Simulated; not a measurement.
Results of a calculation; reference values are marked as such.
All-electron atom: Sc I in [Ar] 3d1 4s2.

Code: a radial shooting solver on a logarithmic mesh with Libxc functionals. Model: scalar-relativistic Kohn-Sham, PBE, spin-polarised, spherical densities, point nucleus; open shells are filled with parallel spins first.

Energy parts (eV):
part                      energy
total                 -20791.202
kinetic                20949.166
electron-nucleus      -49390.445
Hartree                 8708.116
exchange-correlation   -1058.039

Orbitals (lengths in bohr, moments of r in powers of bohr; <r^-3> diverges for s and p1/2; r(max) is where P^2 peaks):
orbital	occ.	eigenvalue (eV)	<r>	r(max)	<r^-3>
1s down	1	-4397.191	0.07304	0.04780	-
1s up	1	-4397.185	0.07304	0.04780	-
2s up	1	-474.3382	0.3435	0.2836	-
2s down	1	-474.1320	0.3434	0.2835	-
2p up	3	-388.2467	0.3077	0.2323	223.4
2p down	3	-388.0869	0.3076	0.2323	223.6
3s up	1	-55.3453	1.075	0.9270	-
3s down	1	-54.5661	1.075	0.9266	-
3p up	3	-33.9358	1.169	0.9687	24.68
3p down	3	-33.1544	1.169	0.9681	24.69
4s up	1	-4.3002	3.686	3.092	-
4s down	1	-4.0292	3.769	3.157	-
3d up	1	-3.5117	1.839	1.098	1.385
3d down	0	-2.8415	1.921	1.100	1.334

The highest occupied level is 3d up at -3.512 eV. For comparison, the ionisation energy in NIST's Atomic Spectra Database is 6.561 eV (measured). In exact Kohn-Sham theory the highest level is minus the ionisation energy, but local and semilocal functionals leave it too shallow, through self-interaction and a potential that decays too fast; potentials with the right tail come closer. The density falls to 0.001 e/bohr^3 at r = 4.96 bohr.

The calculation behind this took 0.2 s of wall time on one thread (processor not recorded).
